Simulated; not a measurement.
A set of 12 reactions (substitution), with CCSD(T)/CBS values in kJ/mol:

```json
{"reaction": "`BC1(O)CC1` + H–F → `OC1(F)CC1` + BH₃", "ΔE": "90.8"}
{"reaction": "`C[CH2][InH2]` + `N[Si](F)(F)F` → `CN[Si](F)(F)F` + `[CH3][InH2]`", "ΔE": "26.7"}
{"reaction": "`C[O][GeH]([F])[F]` + `F[Si](S)(Cl)Cl` → `CS[Si](F)(Cl)Cl` + `[OH][GeH]([F])[F]`", "ΔE": "-49.3"}
{"reaction": "`O/C(F)=[CH]\\[GeH3]` + NH₃ → `N/C=C(\\O)F` + GeH₄", "ΔE": "70.8"}
{"reaction": "`CBC(C)=O` + `C[O][Ga]([OH])[SH]` → `C[O][Ga]([SH])[O]C` + `BC(C)=O`", "ΔE": "110.0"}
{"reaction": "`O[CH2][SnH2][OH]` + `[AsH3]` → `OC[AsH2]` + `[OH][SnH3]`", "ΔE": "14.6"}
{"reaction": "`[AlH2][CH2][CH2][GeH3]` + `BN[SiH3]` → `BN([SiH3])[CH2][AlH2]` + `[CH3][GeH3]`", "ΔE": "-2.0"}
{"reaction": "`N#CC(N)(F)[SiH3]` + H₂S → `NC(F)([SiH3])S` + `C#N`", "ΔE": "15.5"}
{"reaction": "`C[SiH](O)CF` + `B[NH][GeH3]` → `B[N]([GeH3])CF` + `C[SiH2]O`", "ΔE": "25.2"}
{"reaction": "`[CH3][AlH]/[CH]=C/I` + HBr → `Br/C=C/I` + `[CH3][AlH2]`", "ΔE": "80.2"}
{"reaction": "`CC(C)C=O` + `[OH][GaH][Cl]` → `CC(C)[O][GaH][Cl]` + `C=O`", "ΔE": "71.7"}
{"reaction": "`C[CH2][Ga]([F])[SH]` + `C=N` → `C=NCC` + `[F][GaH][SH]`", "ΔE": "41.9"}
```

Isolated molecules relaxed with PBE0-D4/def2-TZVP; ΔE leaves out vibrations. CCSD(T)/CBS adds triple-zeta CCSD(T) − MP2 to the extrapolated MP2 energy (def2 sets, frozen cores). This one scheme is used for every species. Double bonds are as drawn, so ΔE can hold a change between cis and trans. Functionals use def2-TZVPP. B3LYP here is the variant with VWN-RPA as its local correlation; programs differ in this. Elements past krypton have def2 core potentials. For As, Br, Ga, Ge, I, In, Sn outer-core shells are correlated without core-valence functions, which leaves a few kJ/mol of doubt a bond. Scalar relativity is left out up to krypton. Each species was taken in one conformer, which may not be the lowest. Close contacts that the SMILES don't draw, and that count in the energies: O···B 1.75 Å in `BC(C)=O`; H···Al 1.95 Å in `BN([SiH3])[CH2][AlH2]`.

Problem. Give the mean, mean absolute and largest difference (level minus CCSD(T)/CBS, kJ/mol) for: r2SCAN-D4, B3LYP-D4, ωB97X-V, ωB97M-V, B2PLYP, r2SCAN, PBE0, B3LYP, HF/def2-TZVPP, SCS-MP2/def2-TZVPP, CCSD/def2-TZVPP, MP2/def2-QZVPP, SCS-MP2/def2-QZVPP, CCSD/CBS(def2). (Estimate.)

Solution. Computed: 
```csv
level,mean,mean absolute,largest
r2SCAN-D4,-2.2,4.6,-9.9
B3LYP-D4,-4.4,6.3,-18.3
ωB97X-V,-5.1,6.8,-24.5
ωB97M-V,-2.8,4.3,-12.4
B2PLYP,-2.4,5.1,-15.6
r2SCAN,-2.1,4.9,-10.6
PBE0,-2.3,5.7,-12.8
B3LYP,-3.5,8.2,-25.8
HF/def2-TZVPP,-5.3,13.9,-70.2
SCS-MP2/def2-TZVPP,-2.3,4.3,-9.4
CCSD/def2-TZVPP,-1.9,4.5,-17.1
MP2/def2-QZVPP,1.7,3.5,13.8
SCS-MP2/def2-QZVPP,-1.1,2.6,-5.2
CCSD/CBS(def2),0.1,2.2,-10.3
```

The largest T1 diagnostic in the set is 0.017, for `BC(C)=O` (customary mark 0.02).

CCSD(T)/CBS is a level of theory with its own doubt, and the functionals carry their triple-zeta basis error, so these figures describe this set and don't rank the functionals.

Wall times of runs on species here (2 to 14 atoms): PBE0-D4/def2-TZVPP single point (48 runs), 0.15 to 8.5 s each on 2 to 4 threads, plus one NVIDIA H100 GPU for 2 of the runs; r2SCAN-D4/def2-TZVPP single point (48 runs), 0.45 to 12 s each on 2 to 4 threads, plus one NVIDIA H100 GPU for 2 of the runs; wB97X-V/def2-TZVPP single point (48 runs), 0.4 to 15 s each on 2 to 4 threads, plus one NVIDIA H100 GPU for 2 of the runs; CCSD(T)/def2-QZVPP single point (16 runs), 0.75 s to 6.2 min each on 2 to 4 threads, plus one NVIDIA H100 GPU for 4 of the runs; PBE0-D4/def2-TZVP relaxation (48 runs), 0.6 s to 1.9 min each on 2 to 4 threads, plus one NVIDIA H100 GPU for 3 of the runs; PBE0-D4/def2-TZVP vibrational analysis (35 runs), 1.2 s to 4.5 min each on 2 to 4 threads. They ran on various AMD EPYC, Arm Neoverse and Intel Xeon processors (where recorded). Some hosts and some GPUs were shared, and the program was a development build.
